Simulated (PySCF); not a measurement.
H$_{8}$Ge$_{3}$, charge -1, doublet, at a GFN2-xTB geometry (a state made from the parent by changing its charge; the spin is typed, not shown lowest) (in this run its highest filled SCF level lies above zero, so its values depend strongly on the basis, on diffuse functions most of all); HF/STO-3G run with PySCF.

This input is right and runs as meant.

Input for PySCF:
```python
from pyscf import gto, scf

mol = gto.Mole()
mol.atom = '''
    Ge    2.32137685    0.68821490   -0.17150127
    Ge    0.12444571   -0.56525556    0.18453663
    Ge   -2.43883140   -0.18974445    0.00512057
    H     3.91269323    0.88255014   -0.10489752
    H     2.19529399    1.20419717   -1.63786851
    H     2.00076815    2.07034924    0.47139910
    H     0.30638396   -1.08580251    1.70164838
    H     0.43371014   -2.07106244   -0.33942239
    H    -2.53135236    0.35212779   -1.45867386
    H    -2.50480460    1.22742464    0.65743199
    H    -4.03640936   -0.44266099    0.12939353
'''
mol.basis = 'sto-3g'
mol.charge = -1
mol.spin = 1
mol.verbose = 4
mol.build()

mf = scf.UHF(mol)
mf.kernel()
```

It converges to -6159.71553 Eh.

Edit:
```diff
 mol.spin = 1
+mol.max_memory = 4
 mol.build()
```

Problem. Predict the outcome of the edited job.

Solution. max_memory was typed in GB, but PySCF reads MB. The program accepts it and gives the same energy as the correct input, -6159.71553 Eh, so here the slip does no harm.

Edit:
```diff
 mol.charge = -1
-mol.spin = 1
+mol.spin = 2
 mol.build()
```

Problem. What does the program do after this edit?

Solution. spin was given the multiplicity 2S+1, but PySCF reads 2S. The program stops before any SCF cycle: `RuntimeError: Electron number 105 and spin 2 are not consistent`.

Edit:
```diff
-    H     0.43371014   -2.07106244   -0.33942239
+H     0.21722504   -1.01699762    0.02734892
```

Problem. What does the program do after this edit?

Solution. Atom 8 was placed far too close to atom 2. The run ends without an error, but with the wrong result: -6157.12437 Eh against -6159.71553 Eh for the correct input (2.59 Eh). Signs: nuclear repulsion 716.81 Eh in place of 689.91 Eh.

Edit:
```diff
 mol.spin = 1
+mol.unit = 'Bohr'
 mol.build()
```

Problem. Predict the outcome of the edited job.

Solution. unit='Bohr' was typed over coordinates in ångström. The run ends without an error, but with the wrong result: -6154.00761 Eh against -6159.71553 Eh for the correct input (5.71 Eh). Signs: nuclear repulsion 1303.75 Eh in place of 689.91 Eh; <S^2> 0.76 in place of 0.79.
